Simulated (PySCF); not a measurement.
CH4BClF2O, neutral, multiplicity 1. Atoms are numbered in the order given.

```xyz
10

B      0.3401     0.0781     0.4825
F     -0.0881     1.2977     0.8946
F      1.6112    -0.2321     0.8260
Cl    -0.8950    -1.2542     0.6317
C     -0.5496     0.8931    -1.9229
O      0.5233     0.2743    -1.1854
H     -0.7023     1.9280    -1.5871
H     -1.4399     0.2927    -1.7042
H     -0.3156     0.8475    -2.9946
H      1.3747     0.7188    -1.3311
```

The structure is a stationary point at B3LYP-D3(BJ)/def2-SVP.

Calculation: PySCF with ωB97X/def2-TZVP.

ESP charges are fitted to the potential on shells at 1.4 to 2.0 van der Waals radii. Atomic charges (e):

| atom | IAO | ESP fit | Mulliken | meta-Löwdin |
|---|---|---|---|---|
| B1 | 0.64 | ___ | 0.43 | 0.58 |
| F2 | -0.38 | -0.26 | -0.27 | -0.36 |
| F3 | -0.38 | -0.27 | -0.27 | -0.35 |
| Cl4 | -0.21 | ___ | -0.23 | -0.21 |
| C5 | -0.21 | -0.22 | -0.21 | -0.12 |
| O6 | -0.36 | ___ | -0.27 | -0.34 |
| H7 | 0.16 | 0.14 | 0.16 | 0.13 |
| H8 | 0.18 | 0.17 | 0.16 | 0.15 |
| H9 | 0.16 | 0.15 | 0.14 | 0.13 |
| H10 | 0.39 | 0.47 | 0.36 | 0.38 |

Task: Fill in the missing entries. (The exact figures need the calculation; the answer reports its results.)

Result: 
- B1, ESP fit: 0.43
- Cl4, ESP fit: -0.21
- O6, ESP fit: -0.39

Computed Mayer and Wiberg (Löwdin basis) orders of the bonds:
| bond | Mayer | Wiberg |
|---|---|---|
| B1–F2 | 1.12 | 1.98 |
| B1–F3 | 1.13 | 1.99 |
| B1–Cl4 | 1.14 | 1.93 |
| B1–O6 | 0.57 | 0.93 |
| C5–O6 | 0.87 | 1.37 |
| C5–H7 | 0.97 | 0.94 |
| C5–H8 | 0.97 | 0.92 |
| C5–H9 | 0.96 | 0.94 |
| O6–H10 | 0.85 | 0.92 |
